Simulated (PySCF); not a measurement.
## A survey of $^{29}$Si NMR shifts

All values are calculated (PySCF): shieldings: GIAO PBE0/pcSseg-1, geometry: GFN2-xTB. Non-relativistic Hamiltonian, in vacuum, equivalent nuclei averaged, one computed conformer.

Shieldings were converted by a linear fit to measured shifts: $^{29}$Si (scatter 8.9 ppm rms, 25.8 ppm with the 6 outliers that the fit left out vs TMS, solution or neat liquid). Occasional misses reach two or three times the rms, and more in compound classes unlike the fitted ones.

Q: Give the $^{29}$Si shifts of `O=C[C@@H]1CN[SiH2]C1`, `O=CN1CCC[SiH2]1`, `O=C(N[SiH3])[SiH2]N([SiH3])[SiH3]`, `[SiH3][C@@H]1CCO[SiH2]1`, `CS/C=C(\C)C[SiH2]P`.

A: 
```
                                                  compound                                             environment  δ (ppm)
                                      O=C[C@@H]1CN[SiH2]C1       silicon bonded to C, N, 2 H, in a 5-membered ring    -28.3
                                           O=CN1CCC[SiH2]1       silicon bonded to C, N, 2 H, in a 5-membered ring    -30.7
[O:1]=[C:2]([NH:3][SiH3:4])[SiH2:5][N:6]([SiH3:7])[SiH3:8]                        Si5: silicon bonded to C, N, 2 H    -53.5
[O:1]=[C:2]([NH:3][SiH3:4])[SiH2:5][N:6]([SiH3:7])[SiH3:8]                    Si7/8: silicon bonded to N, 3 H (×2)    -53.9
[O:1]=[C:2]([NH:3][SiH3:4])[SiH2:5][N:6]([SiH3:7])[SiH3:8]                           Si4: silicon bonded to N, 3 H    -68.2
             [SiH3:1][C@@H:2]1[CH2:3][CH2:4][O:5][SiH2:6]1  Si6: silicon bonded to C, O, 2 H, in a 5-membered ring     -5.9
             [SiH3:1][C@@H:2]1[CH2:3][CH2:4][O:5][SiH2:6]1                           Si1: silicon bonded to C, 3 H    -65.1
                                        CS/C=C(\C)C[SiH2]P                             silicon bonded to C, P, 2 H    -48.3
```

Q: Match the shifts -13.3, -23.5, -42.3, -73.0 ppm to `C[Si@H]1CC[P@@H](=S)CC1`, `O[SiH2]/N=C\C1CC1`, `C=C1CCCC[Si@@H]1Cl`, `C#Cc1pc([SiH3])oc1Cl`.

A: -13.3: C=C1CCCC[Si@@H]1Cl (silicon bonded to 2 C, Cl, H, in a 6-membered ring); -23.5: C[Si@H]1CC[P@@H](=S)CC1 (silicon bonded to 3 C, H, in a 6-membered ring); -42.3: O[SiH2]/N=C\C1CC1 (silicon bonded to N, O, 2 H); -73.0: C#Cc1pc([SiH3])oc1Cl (silicon bonded to C, 3 H).

Timing: 9 timed runs behind this (PBE0/pcSseg-1 NMR shielding; inputs of 13 to 21 atoms) took 20 s to 2.8 min of wall time each (median 47 s), on one thread of various Arm Neoverse and Intel Xeon processors (where recorded). Some hosts were shared with other jobs, which can slow a run.
